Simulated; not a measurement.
Species: the barium ion Ba4+. Configuration: [Kr] 4d10 5s1.5 5p4 6s0.5 (fractional occupations, a model configuration). Calculated with a radial shooting solver on a logarithmic mesh with Libxc functionals: Dirac Kohn-Sham, PBE, spin-unpolarised, spherical densities, finite nucleus; open shells fill j = l - 1/2 first; Fermi nuclear charge, rms radius 4.8378 fm.

Unscreened Slater integrals over Kohn-Sham orbitals (hartree). Large and small components are both included. Empty in this configuration: 5d3/2.

\begin{tabular}{lr}
integral & value \\ \hline
F0(6s1/2,6s1/2) & 0.27606 \\
F0(6s1/2,5p3/2) & 0.33047 \\
G1(6s1/2,5p3/2) & 0.033819 \\
F0(6s1/2,5p1/2) & 0.33254 \\
G1(6s1/2,5p1/2) & 0.031392 \\
F0(6s1/2,5s1/2) & 0.33779 \\
G0(6s1/2,5s1/2) & 0.020451 \\
F0(6s1/2,5d3/2) & 0.31402 \\
G2(6s1/2,5d3/2) & 0.075669 \\
F0(5p3/2,5p3/2) & 0.50505 \\
F2(5p3/2,5p3/2) & 0.27544 \\
F0(5p3/2,5p1/2) & 0.51367 \\
G2(5p3/2,5p1/2) & 0.27860 \\
F0(5p3/2,5s1/2) & 0.53544 \\
G1(5p3/2,5s1/2) & 0.35924 \\
F0(5p3/2,5d3/2) & 0.44026 \\
F2(5p3/2,5d3/2) & 0.22588 \\
G1(5p3/2,5d3/2) & 0.27075 \\
G3(5p3/2,5d3/2) & 0.17036 \\
F0(5p1/2,5p1/2) & 0.52297 \\
F0(5p1/2,5s1/2) & 0.54646 \\
G1(5p1/2,5s1/2) & 0.37614 \\
F0(5p1/2,5d3/2) & 0.44527 \\
G1(5p1/2,5d3/2) & 0.26062 \\
F0(5s1/2,5s1/2) & 0.57455 \\
F0(5s1/2,5d3/2) & 0.45773 \\
G2(5s1/2,5d3/2) & 0.17821 \\
F0(5d3/2,5d3/2) & 0.39844 \\
F2(5d3/2,5d3/2) & 0.21419 \\
\end{tabular}

Timing: the calculation behind this took 0.19 s of wall time on one thread (processor not recorded).
